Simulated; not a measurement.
CH3ClOSn. Charge 0, multiplicity 1. Sn takes the def2 core potential. The bonds changed during the relaxation, so this is another structure than the one it started from.

```xyz
7

Cl    1.316   -1.574    1.029
Sn   -0.534   -1.883   -0.514
C     0.264    1.259   -0.298
O    -0.545    0.499   -0.781
H    -1.759   -1.528    0.723
H     1.071    0.891    0.352
H     0.187    2.336   -0.511
```

(1) What are the harmonic wavenumbers in cm⁻¹ at PBE0-D4/def2-TZVP (finite differences of forces, unscaled)? (An estimate is asked.)

(2) Is this a minimum?

(3) Give the ideal-gas thermochemistry at 298.15 K and 1 bar (rigid rotor, harmonic oscillator; point group C1, symmetry number 1).

(4) And at 400, 500, 600, 800 and 1000 K?

(5) Rotational constants (cm⁻¹)?

Results:

(1) The calculation gave: 97, 133, 187, 261, 311, 312, 491, 582, 1222, 1272, 1504, 1702, 1778, 2984, 3093.

(2) Yes, all 15 modes are real.

(3) Zero-point energy 95.3 kJ/mol; H(298) − E = 115.0 kJ/mol; entropy 350.1 J/(mol·K), of which translation 174.0, rotation 116.4, vibration 59.8; G(298) − E = 10.6 kJ/mol. Modes under 100 cm⁻¹ are hindered rotations or soft bends, so the harmonic entropy is rough.

(4) 
| T (K) | H − E (kJ/mol) | S (J/mol/K) | G − E (kJ/mol) |
| --- | --- | --- | --- |
| 400 | 124.6 | 377.9 | -26.5 |
| 500 | 134.9 | 400.7 | -65.5 |
| 600 | 145.8 | 420.7 | -106.6 |
| 800 | 169.6 | 454.8 | -194.3 |
| 1000 | 195.1 | 483.2 | -288.1 |

(5) 0.09915, 0.0851, 0.04659.

Wall times of runs on this molecule (7 atoms): PBE0-D4/def2-TZVP relaxation, 39 s; PBE0-D4/def2-TZVP vibrational analysis, 2.4 min. They ran on 2 threads of Arm Neoverse V1. The hosts were shared, so the times are rough. The program was a development build.
